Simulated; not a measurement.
**A barrier at the coupled-cluster level**

Start structure (GaSiNH₈, closed shell), relaxed at PBE0-D4/def2-TZVP:

Ga1  (-0.240, -0.169, -1.068)
Si2  (0.390, -1.651, 0.738)
H3  (0.859, 0.182, -2.150)
H4  (-1.754, -0.151, -1.525)
H5  (0.693, 1.901, 0.375)
N6  (-0.224, 1.707, -0.011)
H7  (1.684, -1.251, 1.376)
H8  (-0.608, -1.668, 1.853)
H9  (0.561, -3.070, 0.308)
H10  (-0.895, 1.708, 0.749)
H11  (-0.466, 2.461, -0.645)
(Å)

The step: GaSiH₅ ([SiH3][GaH2]) + NH₃ → GaNH₄ ([NH2][GaH2]) + SiH₄; bonds formed: Si2–H5; dative contacts that become bonds: Ga1–N6; bonds broken: Ga1–Si2, H5–N6. Program: an electronic-structure code. Basis: def2-TZVPP and def2-QZVPP. Cores are frozen in the correlated methods. Filled d shells of the heavier atoms are correlated. The def2 sets are not built for correlating such inner shells, so the correlated values are less sure here. Extrapolation: Hartree–Fock as exp(−7.88 √X), correlation as X^−2.97. Energies below are by CCSD(T) at an estimated basis limit (MP2 extrapolated from triple and quadruple zeta, plus CCSD(T) − MP2 in triple zeta).

(1) What are the electronic barrier and the energy of the step, from the start structure to the end structure? (An estimate is asked for; the value comes from the calculation.)

No T1 diagnostic of these runs exceeds 0.014. The end structure is not quite a true minimum (one mode of 53i cm⁻¹).

## Answers

(1) By the calculation: Barrier 45.13 kcal/mol; step energy 12.66 kcal/mol (uphill); reverse barrier, their difference, 32.47 kcal/mol. Barrier and step energy count from the start structure, the reverse barrier from the end structure.

The saddle point: One imaginary mode of 1380i cm⁻¹.
```
   pair  start (Å)  saddle (Å)  end (Å)
 Ga1–N6       2.15        1.96     1.82
 Si2–H5       3.58        1.81     1.49
Ga1–Si2       2.42        2.75     3.57
  H5–N6       1.01        1.45     3.25
```

Zero-point energy (harmonic, PBE0-D4): ZPE is 48.03 kcal/mol at the start and 43.45 kcal/mol at the saddle, so the barrier goes from 45.13 to 40.55 kcal/mol.

Labels in which every atom is bracketed show which atoms are joined, not bond orders.

For scale, one of the runs: CCSD(T)/def2-TZVPP, 233 basis functions, launched by `dft run in.yaml --threads 4 --pin off --events-out ev --progress --plain --max-ram 9574MiB`. Time: 98 s of wall clock on 4 CPU threads of an Arm Neoverse V2; the host was shared. Peak host memory: 3.9 GiB.
